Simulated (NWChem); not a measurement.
```tsv
	SMILES	formula	geometry optimised at
A	N[Se]O	NH3SeO	B3LYP/6-31G* (spherical d)
B	[Se]([SeH])N	NH3Se2	PBE-D3(BJ)/def2-SVP
C	[NH2][Mg][NH2]	MgN2H4	PBE0/def2-SVP
D	[Cl][SnH3]	SnH3Cl	PBE-D3(BJ)/def2-SVP
```

Question: Rank by dipole moment, lowest first, as NWChem gives it at BHandHLYP/def2-TZVP; def2 core potentials past Kr. Flexible species stand in one conformer each, which need not be the lowest.

Answer: C (0.00 D), B (1.63 D), A (2.05 D), D (2.73 D)
